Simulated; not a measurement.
Coulomb parameter of the 5f shell of the berkelium ion Bk3+ in the model configuration [Rn] 5f6.5 7p1.5, as a second difference U = [E(n + 1) + E(n - 1) - 2 E(n)] / (1)^2 with all orbitals relaxed. "Bare": the charge of the atom changes with n. "Screened": the 7p shell takes up the change at fixed total charge, which measures U(5f,5f) + U(7p,7p) - 2 U(5f,7p). Method: Dirac Kohn-Sham, PBE, spin-unpolarised, spherical densities, point nucleus; open shells are shared between the two j in proportion to 2j + 1; computed with a radial shooting solver on a logarithmic mesh with Libxc functionals.

case            configuration  E - E(n) (eV)
start        [Rn] 5f6.5 7p1.5          0.000
bare +1      [Rn] 5f7.5 7p1.5        -35.510
bare -1      [Rn] 5f5.5 7p1.5         51.265
screened +1  [Rn] 5f7.5 7p0.5        -19.880
screened -1  [Rn] 5f5.5 7p2.5         25.917

U(bare) = 15.755 eV, U(screened by 7p) = 6.037 eV.

Cost: 5 timed runs behind this took 0.24 to 0.26 s of wall time each (median 0.25 s), on one thread (processor not recorded).
